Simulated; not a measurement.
Reactions of `CO[SiH](C)S`.

Gas-phase electronic energies from the program, PBE0-D4/def2-TZVP geometries. CCSD(T)/CBS is the MP2 limit (def2-TZVPP, def2-QZVPP) plus CCSD(T) − MP2 in def2-TZVPP, frozen cores. This one scheme is used for every species. DFT in def2-TZVPP. B3LYP here is the variant with VWN-RPA as its local correlation; programs differ in this. def2 core potentials past Kr. For Sn outer-core shells are correlated without core-valence functions, which leaves a few kJ/mol of doubt a bond. One conformer a species, not always the lowest. Close contacts that the SMILES don't draw, and that count in the energies: Al···S 2.63 Å in `C[SiH](S)[AlH][OH]`.

```tsv
reaction	r2SCAN-D4 (kJ/mol)	B3LYP-D4 (kJ/mol)	ωB97M-V (kJ/mol)	CCSD(T)/CBS(def2) (kJ/mol)
`CO[SiH](C)S` + `C[SiH2][SnH2][CH3]` → `CO[SiH](C)C` + `C[SiH2][SnH2][SH]`	-17	-19	-17	-14
`CO[SiH](C)S` + `CC(C)S` → `CSC(C)C` + `C[SiH](O)S`	-48	-43	-47	-50
`CO[SiH](C)S` + `B1CN[SiH2]1` → `CN1CB[SiH2]1` + `CO[SiH2]S`	81	75	82	81
`CO[SiH](C)S` + `[Cl][SnH]([Cl])[Cl]` → `[CH3][Sn]([Cl])([Cl])[Cl]` + `CO[SiH2]S`	13	10	14	6
`CO[SiH](C)S` + `C[Si](O)(F)[AlH][OH]` → `C[SiH](S)[AlH][OH]` + `CO[Si](C)(O)F`	-36	-23	-30	-27
`CO[SiH](C)S` + `C[NH][Al]([F])[Cl]` → `CN[SiH](C)S` + `C[O][Al]([F])[Cl]`	13	12	13	12
`CO[SiH](C)S` + `FB(S)Cl` → `CO[SiH2]S` + `CSB(F)Cl`	66	63	66	64
`CO[SiH](C)S` + `N#Cc1ccccc1` → `C[SiH](S)C#N` + `COc1ccccc1`	109	112	107	111
`CO[SiH](C)S` + `FC1BO1` → `CO[SiH](C)F` + `SC1BO1`	-111	-112	-110	-118
```

Largest T1 diagnostic: 0.016, for `SC1BO1`.

Wall times of runs on species here (5 to 16 atoms): PBE0-D4/def2-TZVPP single point (26 runs), 1.6 to 12 s each on 2 to 4 threads, plus one NVIDIA H100 GPU for 6 of the runs; PBE0-D4/def2-TZVP vibrational analysis (18 runs), 40 s to 4.5 min each on 2 to 4 threads, plus one NVIDIA H100 GPU for 3 of the runs. They ran on various AMD EPYC, Arm Neoverse and Intel Xeon processors (where recorded). Some hosts and some GPUs were shared, and the program was a development build.
